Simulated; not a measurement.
Ideal-gas functions of `OBCCl` at 800 K and 1 bar, from a frequency run at PBE0-D4/def2-TZVP.

Molar mass 78.31 g/mol, point group Cs (symmetry number 1), electronic degeneracy 1, moments of inertia 39.411, 133.801, 170.107 u Å². Harmonic wavenumbers (cm⁻¹, unscaled): 171, 201, 532, 548, 700, 805, 881, 944, 1024, 1137, 1190, 1253, 1415, 1436, 2619, 3079, 3129, 3734.

Use S(trans) = R[1.5 ln M + 2.5 ln T − 1.1517]; rotational temperatures θ = 24.2544 K / I; S(rot) = R[ln(√π/σ · √(T³/θAθBθC)) + 1.5]; for each mode x = 1.438777 ν̃/T, S = R[x/(eˣ − 1) − ln(1 − e⁻ˣ)] and H = RT x/(eˣ − 1); 1 cm⁻¹ = 0.0119627 kJ/mol; R = 8.31446 J/(mol·K).

Problem. By hand: the entropy, in J/(mol·K).

Solution. Translation 183.8. Rotation: θ = 0.6154, 0.1813, 0.1426 K, giving 117.8. Vibration, mode by mode: 18.15, 16.82, 8.99, 8.76, 6.93, 5.93, 5.31, 4.85, 4.32, 3.68, 3.41, 3.12, 2.48, 2.41, 0.43, 0.21, 0.20, 0.08, in all 96.1. Electronic 0.0. Sum 397.7 J/(mol·K).

Problem. By hand: H − E and G − E in kJ/mol, counted from the electronic energy.

Solution. Zero-point energy ½ × 24798 × 0.0119627 = 148.3; thermal vibration 42.1; translation, rotation and pV give 4 RT = 26.6. H − E = 217.0 kJ/mol, and G − E = 217.0 − 800 × 397.7/1000 = -101.2 kJ/mol.

Vibration gives 24 % of the entropy. The sum counts one conformer and one mirror image; others add a mixing term.

Wall times of runs on this molecule (8 atoms): PBE0-D4/def2-TZVP relaxation, 24 s; PBE0-D4/def2-TZVP vibrational analysis, 95 s. They ran on 2 threads of Arm Neoverse V2. The hosts were shared, so the times are rough. The program was a development build.
